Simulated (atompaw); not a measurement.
**neptunium (Np): PAW (atompaw) pseudisation with PBEsol, scalar-relativistic reference atom.**

* Element: Np (Z = 93)
* Generator: atompaw 4.2.0.5
* Type: PAW
* Functional: PBEsol
* Relativity: scalar-relativistic
* Frozen core: [Rn]
* Valence charge: 7
* Reference configuration: 5f4 6d1 7s2 7p0
* Partial waves: 7s (bound): rc 3.00 bohr; 7s channel at 0.05 Ry: rc 3.00 bohr; 7p (bound, empty): rc 3.00 bohr; 7p channel at 1.6 Ry: rc 3.00 bohr; 6d (bound): rc 3.00 bohr; 6d channel at 0.4 Ry: rc 3.00 bohr; 5f (bound): rc 3.00 bohr; 5f channel at 0.55 Ry: rc 3.00 bohr
* Local potential: troulliermartins scheme with l = 4 at 0 Ry, radius 2.30 bohr
* Core correction: smooth core density matched at 2.90 bohr
* Augmentation charge: besselshape compensation charge, radius 2.50 bohr; PAW radius 3.00 bohr; waves and projectors: modrrkj vanderbiltortho

Question: Does the generator finish with these settings?

Answer: No. atompaw 4.2.0.5 stopped with "atompaw: The overlap operator has at least one negative eigenvalue!": the overlap operator built from these waves and projectors is not positive definite.

Run time: the atompaw run behind this lasted 10 s of wall time on one thread (processor not recorded).
